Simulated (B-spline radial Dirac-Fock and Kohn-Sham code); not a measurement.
## Compton profile of Cm³¹⁺

System: the Cm³¹⁺ ion in the configuration 1s2 2s2 2p6 3s2 3p6 3d10 4s2 4p6 4d10 4f14 5s2 5p3.

The computed values come from a radial atomic solver: the impulse approximation on relativistic Hartree-Fock (Dirac-Fock) wave functions, averaged over the configuration. pz is in atomic units of momentum; subshell profiles are per electron, for a selection of subshells; open shells are spread over both j values by their weights.

```
 pz   J total   J 3d3/2   J 3d5/2   J 4p1/2   J 5p3/2
  0     3.239    0.0230    0.0238    0.0665     0.132
0.3     3.231    0.0230    0.0238    0.0665     0.132
0.4     3.224    0.0230    0.0238    0.0665     0.132
0.5     3.216    0.0230    0.0238    0.0665     0.132
0.6     3.206    0.0230    0.0238    0.0665     0.132
0.8     3.181    0.0230    0.0238    0.0665     0.131
  1     3.148    0.0230    0.0238    0.0664     0.130
1.2     3.110    0.0230    0.0238    0.0664     0.128
1.4     3.066    0.0230    0.0238    0.0663     0.125
1.6     3.018    0.0230    0.0238    0.0661     0.121
1.8     2.965    0.0230    0.0238    0.0659     0.116
  2     2.909    0.0230    0.0238    0.0656     0.110
2.5     2.764    0.0230    0.0238    0.0644    0.0906
  3     2.619    0.0230    0.0238    0.0624    0.0684
  4     2.365    0.0230    0.0238    0.0561    0.0321
  5     2.153    0.0229    0.0238    0.0469    0.0170
  7     1.721    0.0227    0.0236    0.0262    0.0143
 10     1.109    0.0217    0.0224   0.00798   0.00468
 15    0.5685    0.0174    0.0175   0.00481   0.00170
 20    0.3270    0.0116    0.0112   0.00311  0.000920
 30    0.1331   0.00371   0.00332  0.000439  0.000128
 40   0.06489   0.00104  0.000863  0.000276  0.000113
 60   0.02162  9.86e-05  7.05e-05  0.000166  4.03e-05
100  0.005277  2.76e-06  1.47e-06  2.63e-05  3.23e-06
```

J(0) = 3.239. The 5s1/2 subshell gives the largest part, 12 %.

Mean momentum ⟨p⟩ by subshell (a.u.): 1s1/2 121, 2s1/2 43.0, 2p1/2 55.6, 2p3/2 43.5, 3s1/2 21.2, 3p1/2 25.2, 3p3/2 21.6, 3d3/2 25.9, 3d5/2 24.8, 4s1/2 11.5, 4p1/2 12.9, 4p3/2 11.5, 4d3/2 13.0, 4d5/2 12.5, 4f5/2 13.9, 4f7/2 13.7, 5s1/2 6.61, 5p1/2 7.20, 5p3/2 6.64.
